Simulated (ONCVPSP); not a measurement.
# Building the ONCV potential for americium (PW91, scalar-relativistic).

- Element: americium
- Generator: ONCVPSP 4.0.1
- Type: optimised norm-conserving Vanderbilt (ONCV)
- Functional: PW91
- Relativity: scalar-relativistic
- Frozen core: [Xe] 4f14 5d10
- Valence charge: 17
- Reference configuration: 5f7 6s2 6p6 7s2
- Partial waves: 6s+7s: rc 2.15 bohr, ncon 5, nbas 8, qcut 5.5 1/bohr, 2 projectors; 6p: rc 2.05 bohr, ncon 4, nbas 8, qcut 6 1/bohr, 2 projectors, debl 1.3 Ha; d scattering state at 0.04 Ha: rc 2.05 bohr, ncon 4, nbas 8, qcut 5.2 1/bohr, 3 projectors, debl 3.3 Ha; 5f: rc 1.10 bohr, ncon 3, nbas 6, qcut 9.4 1/bohr, 2 projectors, debl 3.8 Ha
- Local potential: polynomial inside 0.80 bohr (lpopt 2, dvloc0 0 Ha)
- Core correction: none

In the d channel the program set the typed energies aside and used 0.050, 3.350, 6.650 Ha.

Poles of the logarithmic derivatives, all-electron (AE) and pseudo (PS). s: poles at -1.6, 4.4 (AE) and -1.6, 4.3 (PS) Ha. p: poles at 0.1 (AE) and 0.1 (PS) Ha. d: poles at 2.2 (AE) and 2.2 (PS) Ha. f: poles at 4.1 (AE) and 4.1 (PS) Ha. Test radii: s 2.18, p 2.08, d 2.08, f 1.11 bohr.

- Cutoffs needed: 123 Ha and 200 Ha (the cutoffs (Ha) at which the residual kinetic energy of the hardest occupied pseudo-wave falls to 1 and 0.1 mHa per electron)
- Ghost test: ghosts flagged at negative energy: s at -310.0 eV, p at -94.9 eV; GHOST(+) flagged for d at 172.0 eV; a true bound ghost makes a file unfit for plane-wave use
- Configuration tests: 1 of 4 tests not solved or not reliable

Run time: the ONCVPSP run behind this took 6.6 s of wall time on one thread (processor not recorded).
